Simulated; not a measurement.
Bk61+, configuration [Kr]. All-electron calculation, Dirac Kohn-Sham, PBE, spin-unpolarised, spherical densities, finite nucleus; Fermi nuclear charge, rms radius 5.82 fm (estimated from 0.836 A^(1/3) + 0.57 fm). Program: a radial shooting solver on a logarithmic mesh with Libxc functionals.

Radial electron density D(r) = 4 pi r^2 rho(r):

r (bohr)  D(r) (e/bohr)
0.00134           43.68
0.001499          49.68
0.00169           56.77
0.001905          64.56
0.002148          73.02
0.002422          82.07
0.002731          91.62
0.003055          100.8
0.003444          110.8
0.003883          120.7
0.004378          130.0
0.004936          138.5
0.005566          145.6
0.006225          150.8
0.007019          154.3
0.007914          155.6
0.008923          154.6
0.01006           151.6
0.01125           147.5
0.01269           142.5
0.01431           138.2
0.01613           135.8
0.01819           136.6
0.0205            141.3
0.02293           149.3
0.02586           160.6
0.02916           172.7
0.03287           182.7
0.03706           187.5
0.04179           185.2
0.04674           176.6
0.0527            163.0
0.05942           149.5
0.067             141.6
0.07554           142.7
0.08449           151.5
0.09526           164.1
0.1074            171.5
0.1211            166.1
0.1365            145.8
0.154             115.8
0.1722            87.72
0.1942            65.87
0.2189            54.99
0.2468            50.72
0.2783            46.07
0.3138            37.07
0.3509            25.79
0.3957            14.31
0.4461            6.326
0.503             2.182
0.5672           0.5724
0.6395           0.1110
0.7153          0.01775
0.8064         0.001741
0.9093        0.0001130

D(r) has 3 maxima, at r = 0.00798, 0.0380, 0.109 bohr, and minima at 0.0167, 0.0703 bohr, inside which lie 2.09, 10.82 electrons.

Timing: the calculation behind this needed 0.09 s of wall time on one thread (processor not recorded).
